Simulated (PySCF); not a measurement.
B3LYP has the VWN-RPA correlation part, as in Gaussian. 

```xyz
11

F     -1.9940     1.4082     0.8862
Si    -1.7550     0.6657    -0.5195
Si    -0.0818    -0.9502    -0.2576
Si     1.8326     0.0044     0.6878
H     -1.3411     1.6954    -1.5090
H     -3.0536     0.0805    -0.9447
H     -0.5776    -2.0673     0.5934
H      0.2320    -1.4932    -1.6106
H      2.9261    -0.9983     0.7932
H      2.2951     1.1327    -0.1640
H      1.5173     0.5221     2.0448
```

Charge 0, multiplicity 1.

Problem. Give the Mulliken and meta-Löwdin atomic charges from B3LYP-D3(BJ)/def2-TZVP // PBE0-D4/def2-TZVP in PySCF.

Solution. 
```csv
atom,Mulliken (e),meta-Löwdin (e)
F1,-0.33,-0.51
Si2,0.46,0.75
Si3,0.05,0.10
Si4,0.12,0.26
H5,-0.06,-0.11
H6,-0.06,-0.11
H7,-0.03,-0.07
H8,-0.04,-0.07
H9,-0.04,-0.08
H10,-0.04,-0.08
H11,-0.03,-0.08
```
